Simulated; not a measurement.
Isolated molecules relaxed with PBE0-D4/def2-TZVP; ΔE leaves out vibrations. CCSD(T)/CBS adds triple-zeta CCSD(T) − MP2 to the extrapolated MP2 energy (def2 sets, frozen cores). Functionals use def2-TZVPP. B3LYP here is the variant with VWN-RPA as its local correlation; programs differ in this. Elements past krypton have def2 core potentials. For Sn outer-core shells are correlated without core-valence functions, which leaves a few kJ/mol of doubt a bond. One conformer a species, not always the lowest.

`[BH2][SnH2][SiH2][SiH3]` + `N=C(O)O` → `[BH2][SnH2][OH]` + `N=C(O)[SiH2][SiH3]`  (formal exchange of groups at the Sn–Si bond)

CCSD(T)/CBS gives +3.1 kJ/mol.

(1) Another level gave +5.1 kJ/mol. Which?
A. HF/def2-TZVPP
B. PBE0-D4/def2-TZVPP
C. B3LYP/def2-TZVPP
D. PBE-D4/def2-TZVPP

Largest T1 diagnostic among the species: 0.015.

## Answers

(1) C. B3LYP 5.1, HF/def2-TZVPP 11.8, PBE-D4 20.4, PBE0-D4 28.3 kJ/mol.

From PBE to PBE0 (25 % exact exchange), in def2-TZVPP and without D4, ΔE moves by +7.8 kJ/mol. In def2-TZVPP, CCSD(T) changes the Hartree–Fock value by −3.4 kJ/mol (the triples alone add −1.1 kJ/mol) and MP2 changes it by −4.4 kJ/mol.

CCSD(T)/CBS has its own doubt, a few kJ/mol and more with outer-core shells, so smaller differences from it don't rank the levels.

Wall times of runs on species here (7 to 13 atoms): PBE-D4/def2-TZVPP single point (4 runs), 1.4 to 3 s each; CCSD(T)/def2-TZVPP single point (4 runs), 32 s to 3.9 min each. They ran on 2 to 4 threads of Arm Neoverse V2 (where recorded). Some hosts were shared with other jobs. The program was a development build.
